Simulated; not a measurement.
H₈Al₂N₂, singlet, at a GFN2-xTB geometry (such geometries of metal compounds can be far from the true shape). Base run: SVWN5/6-31G.

The input:
Input:
```yaml
crystal:
  periodic: [false, false, false]
  atoms:
    - {symbol: Al, position_ang: [1.39949262, -0.05426452, -0.08274767]}
    - {symbol: Al, position_ang: [-1.40111395, 0.05296653, -0.04945354]}
    - {symbol: N, position_ang: [0.05337804, 1.37265643, 0.06906683]}
    - {symbol: H, position_ang: [0.07660763, 2.17480882, -0.56043430]}
    - {symbol: H, position_ang: [0.07974619, 1.76790285, 1.01410143]}
    - {symbol: H, position_ang: [2.23319363, -0.07263054, 1.22511740]}
    - {symbol: H, position_ang: [2.02818604, -0.09276494, -1.49292128]}
    - {symbol: N, position_ang: [-0.05133783, -1.37102310, 0.09728935]}
    - {symbol: H, position_ang: [-0.08980404, -2.18537348, -0.51558383]}
    - {symbol: H, position_ang: [-0.05442858, -1.74763430, 1.05026356]}
    - {symbol: H, position_ang: [-2.20249696, 0.09720542, 1.27784972]}
    - {symbol: H, position_ang: [-2.06420809, 0.06392672, -1.44427014]}
basis:
  gaussian:
    orbitals: 6-31G
hamiltonian:
  xc: {name: SVWN5}
```

Each row names what was changed in the base input (with any setting that the change needs).

```json
[
 {"change": "base", "ΔE vs base (mEh)": "0.000"},
 {"change": "symmetry_tolerance_ang = 0.01", "ΔE vs base (mEh)": "0.000"},
 {"change": "occupation = up:A1:10 A2:2 B1:5 B2:7 down:A1:10 A2:2 B1:5 B2:7", "ΔE vs base (mEh)": "0.000"},
 {"change": "occupation = up:A1:10 A2:3 B1:5 B2:6 down:A1:10 A2:3 B1:5 B2:6", "ΔE vs base (mEh)": "584.7"},
 {"change": "occupation = up:A1:10 A2:3 B1:4 B2:7 down:A1:10 A2:3 B1:4 B2:7", "ΔE vs base (mEh)": "884.2"},
 {"change": "occupation = up:A1:11 A2:1 B1:5 B2:7 down:A1:11 A2:1 B1:5 B2:7", "ΔE vs base (mEh)": "662.2"},
 {"change": "occupation = up:A1:10 A2:1 B1:6 B2:7 down:A1:10 A2:1 B1:6 B2:7", "ΔE vs base (mEh)": "621.7"}
]
```
